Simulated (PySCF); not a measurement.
Cartesian coordinates in Å; atom numbers follow the order of the lines, from 1:
```xyz
15

Sn   -0.0249    0.0564    0.2386
S    -0.0799    0.1370    2.6791
H     0.4715   -1.0868    2.8319
C     2.0223    0.0528   -0.4199
H     2.0673    0.1732   -1.5127
H     2.5158   -0.8908   -0.1477
H     2.5621    0.8846    0.0537
C    -1.0424    1.8499   -0.3536
H    -1.1604    1.8761   -1.4465
H    -0.4660    2.7309   -0.0384
H    -2.0360    1.8872    0.1141
C    -1.0759   -1.7066   -0.4050
H    -2.0794   -1.7161    0.0423
H    -0.5376   -2.6119   -0.0909
H    -1.1693   -1.7122   -1.5011
```

Geometry: PBE0-D3(BJ)/def2-SVP; GIAO shifts from PySCF 2.14.0 with density-fitted response routines, gas phase, scalar relativity only through the core potential, averaged over equivalent atoms.

At wB97X-D/pcSseg-1 (def2-TZVP on Sn) (175 basis functions, 77 s wall time on 1 thread of an Intel Xeon, shared host):
```csv
atoms,δ (ppm)
S2,-269.8
H5/H6/H7/H9/H10/H11/H13/H14/H15,0.24
H3,-0.55
C4/C8/C12,-3.0
```

Referencing at the same level of theory: ³³S (493.71 ppm) vs CS2; ¹H (31.38 ppm) and ¹³C (184.54 ppm) vs TMS.

Estimate the result of repeating the calculation with PBE0/pcSseg-1 (def2-TZVP on Sn).

## Answers


| atoms | δ at PBE0/pcSseg-1 (def2-TZVP on Sn) | change |
| --- | --- | --- |
| S2 | -263.9 | +5.9 |
| H5/H6/H7/H9/H10/H11/H13/H14/H15 | 0.28 | +0.04 |
| H3 | -0.46 | +0.09 |
| C4/C8/C12 | -2.1 | +0.9 |

Referencing at the same level of theory: ³³S (495.66 ppm) vs CS2; TMS for ¹H (31.27 ppm) and ¹³C (184.41 ppm).

The largest change is at S2 (sulfur bonded to Sn, H). Cost: 175 basis functions, 88 s wall time (78 s CPU) on 1 thread of an Intel Xeon, shared host.

Sn is described by an effective core potential, so it has no shielding of its own here; spin–orbit effects on the atoms bonded to it, which can be large, are absent, and the values of these neighbours are rough.
